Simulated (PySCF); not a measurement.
²⁹Si chemical shifts

PySCF 2.14.0 with density-fitted response routines calculation with shieldings: GIAO PBE0/pcSseg-1 and geometry from GFN2-xTB; gas phase, fast rotation and ring inversion assumed for equivalent nuclei, relativity neglected, one computed conformer.

Shieldings were converted by a linear fit to measured shifts: ²⁹Si (scatter 8.9 ppm rms, 25.8 ppm with the 6 outliers that the fit left out vs TMS, solution or neat liquid). Occasional misses reach two or three times the rms, and more in compound classes unlike the fitted ones.

Give the ²⁹Si shifts of `C=C(C)[C@@H]1[SiH2]C=C[SiH2][C@H]1F`, `C/C=N\[SiH2]N(C)[SiH3]`, `C/C=N\[Si](C)(C)N(C)C`, `C=C[SiH2]N[SiH2]NC`, `C=C[Si@H](NC)N[SiH3]`, `C/N=C\[C@@](C)(NC)[SiH2]C`.

## Answers


```json
{"compound": "[CH2:1]=[C:2]([CH3:3])[C@@H:4]1[SiH2:5][CH:6]=[CH:7][SiH2:8][C@H:9]1[F:10]", "environment": "Si5: silicon bonded to 2 C, 2 H, in a 6-membered ring", "δ (ppm)": "-43.5"}
{"compound": "[CH2:1]=[C:2]([CH3:3])[C@@H:4]1[SiH2:5][CH:6]=[CH:7][SiH2:8][C@H:9]1[F:10]", "environment": "Si8: silicon bonded to 2 C, 2 H, in a 6-membered ring", "δ (ppm)": "-51.3"}
{"compound": "[CH3:1]/[CH:2]=[N:3]\\[SiH2:4][N:5]([CH3:6])[SiH3:7]", "environment": "Si4: silicon bonded to 2 N, 2 H", "δ (ppm)": "-47.1"}
{"compound": "[CH3:1]/[CH:2]=[N:3]\\[SiH2:4][N:5]([CH3:6])[SiH3:7]", "environment": "Si7: silicon bonded to N, 3 H", "δ (ppm)": "-48.6"}
{"compound": "C/C=N\\[Si](C)(C)N(C)C", "environment": "silicon bonded to 2 C, 2 N", "δ (ppm)": "-16.6"}
{"compound": "[CH2:1]=[CH:2][SiH2:3][NH:4][SiH2:5][NH:6][CH3:7]", "environment": "Si5: silicon bonded to 2 N, 2 H", "δ (ppm)": "-32.4"}
{"compound": "[CH2:1]=[CH:2][SiH2:3][NH:4][SiH2:5][NH:6][CH3:7]", "environment": "Si3: silicon bonded to C, N, 2 H", "δ (ppm)": "-45.9"}
{"compound": "[CH2:1]=[CH:2][Si@H:3]([NH:4][CH3:5])[NH:6][SiH3:7]", "environment": "Si3: silicon bonded to C, 2 N, H", "δ (ppm)": "-30.7"}
{"compound": "[CH2:1]=[CH:2][Si@H:3]([NH:4][CH3:5])[NH:6][SiH3:7]", "environment": "Si7: silicon bonded to N, 3 H", "δ (ppm)": "-58.5"}
{"compound": "C/N=C\\[C@@](C)(NC)[SiH2]C", "environment": "silicon bonded to 2 C, 2 H", "δ (ppm)": "-37.9"}
```

Run times: 6 timed runs behind this (PBE0/pcSseg-1 NMR shielding; inputs of 19 to 25 atoms) took 58 s to 2 min of wall time each (median 71 s), on one thread of Arm Neoverse N1 or Arm Neoverse V1. The hosts were shared with other jobs.
